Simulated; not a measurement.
`C[BH][AlH][OH]` + H₂S → `[OH][AlH][SH]` + `BC`  (cleavage of the Al–B bond)

Computed with an electronic-structure code on PBE0-D4/def2-TZVP structures; ΔE is electronic, products minus reactants. CCSD(T)/CBS is the MP2 limit (def2-TZVPP, def2-QZVPP) plus CCSD(T) − MP2 in def2-TZVPP, frozen cores. This one scheme is used for every species. Functionals use def2-TZVPP. Each species was taken in one conformer, which may not be the lowest.

```
         species  BLYP energy (Eh)
`C[BH][AlH][OH]`        -384.25341
             H₂S        -399.39936
 `[OH][AlH][SH]`        -717.79085
            `BC`         -65.91692
```

(1) Work out ΔE.

Largest T1 diagnostic among the species: 0.012.

## Answers

(1) ΔE = (-717.79085) + (-65.91692) − (-384.25341) − (-399.39936) = -0.05500 Eh = -144.4 kJ/mol. CCSD(T)/CBS gives -150.1 kJ/mol.

At CCSD(T), def2-SVP lies +10.1 kJ/mol from the extrapolated value and def2-TZVPP +2.2 kJ/mol. From BLYP to BHLYP (50 % exact exchange), in def2-TZVPP and without D4, ΔE moves by −9.7 kJ/mol.

Wall-clock times of runs on species here (3 to 10 atoms): CCSD(T)/def2-SVP single point (4 runs), 0.15 to 2.6 s each; PBE0-D4/def2-TZVP vibrational analysis (4 runs), 2.9 s to 1.8 min each. They ran on 2 threads of Arm Neoverse V2 (where recorded). Some hosts were shared, so the times are rough. The program was a development build.
